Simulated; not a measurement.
Q: Coulomb parameter of the 4f shell of the neodymium ion Nd3+ in the model configuration [Xe] 4f1 5d2, as a second difference U = [E(n + 0.25) + E(n - 0.25) - 2 E(n)] / (0.25)^2 with all orbitals relaxed. "Bare": the charge of the atom changes with n. "Screened": the 5d shell takes up the change at fixed total charge, which measures U(4f,4f) + U(5d,5d) - 2 U(4f,5d). All-electron calculation, scalar-relativistic Kohn-Sham, r2SCAN, spin-unpolarised, spherical densities, finite nucleus; meta-GGA in the generalised Kohn-Sham scheme; Fermi nuclear charge, rms radius 4.9123 fm. Program: a radial shooting solver on a logarithmic mesh with Libxc functionals. Estimate both.

A: U(bare) = 19.691 eV, U(screened by 5d) = 5.910 eV, against the Slater integral F0(4f,4f) = 28.936 eV with frozen orbitals.

Run times: 5 timed runs behind this took 0.1 s of wall time each, on one thread (processor not recorded).
